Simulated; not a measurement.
Pulling on the Ge1–H2 bond in GeH4 (SMILES [GeH4]) (multiplicity 1 held, fragments rigid). Energies count from the point at 1.536 Å.
Geometry at that point (charge 0, multiplicity 1):
```xyz
5

Ge     0.00000     0.00000     0.00000
H     -0.61591    -0.88212    -1.09605
H      0.57332    -0.89073     1.11207
H     -1.08236     0.91831     0.58651
H      1.12495     0.85454    -0.60253
```

R- and RO- levels are restricted; in cc, def2 and unpolarised 6-31G sets they are followed outwards from rest. Active spaces are followed from a long bond inwards. Levels need not reach the same state.

Cores are frozen in the correlated methods. Filled d and f shells under p-block atoms count as core.

Codes used: unnamed code (Gaussian orbitals). Each number belongs to the level named beside it.

R-PBE/cc-pVTZ gives 113.70 kcal/mol for the energy at R = 4.915 Å.

Problem. Where do these levels fall relative to PBE: R-r2SCAN/cc-pVTZ, R-B3LYP/cc-pVTZ, R-wB97X-V/cc-pVTZ, R-MP2/cc-pVTZ, R-CCSD(T)/cc-pVTZ, SC-NEVPT2 on CASSCF(2,2)/cc-pVTZ, FIC-MRCISD+Q on CASSCF(2,2)/cc-pVTZ.

Solution. R-r2SCAN/cc-pVTZ 9.35; R-B3LYP/cc-pVTZ 10.41; R-wB97X-V/cc-pVTZ 40.75; R-MP2/cc-pVTZ 7.18; R-CCSD(T)/cc-pVTZ -34.88; SC-NEVPT2 on CASSCF(2,2)/cc-pVTZ -28.64; FIC-MRCISD+Q on CASSCF(2,2)/cc-pVTZ -25.41 kcal/mol. 4 of 7 lie above PBE; the widest gap is to R-wB97X-V/cc-pVTZ. Restricted CCSD(T) breaks down on a bond stretched this far, where its curve typically turns over: its value, below both multireference ones here, is a failure of the method and not the bond's true energy.

Doubts at one or more of the structures used: a restricted determinant that unrestricted orbitals would lower (R-PBE/cc-pVTZ, R-r2SCAN/cc-pVTZ, R-B3LYP/cc-pVTZ, R-wB97X-V/cc-pVTZ, R-MP2/cc-pVTZ, R-CCSD(T)/cc-pVTZ); other coupled-cluster roots lie near (R-CCSD(T)/cc-pVTZ); T1 above 0.05 (R-CCSD(T)/cc-pVTZ).

The program is a code for electronic structure.
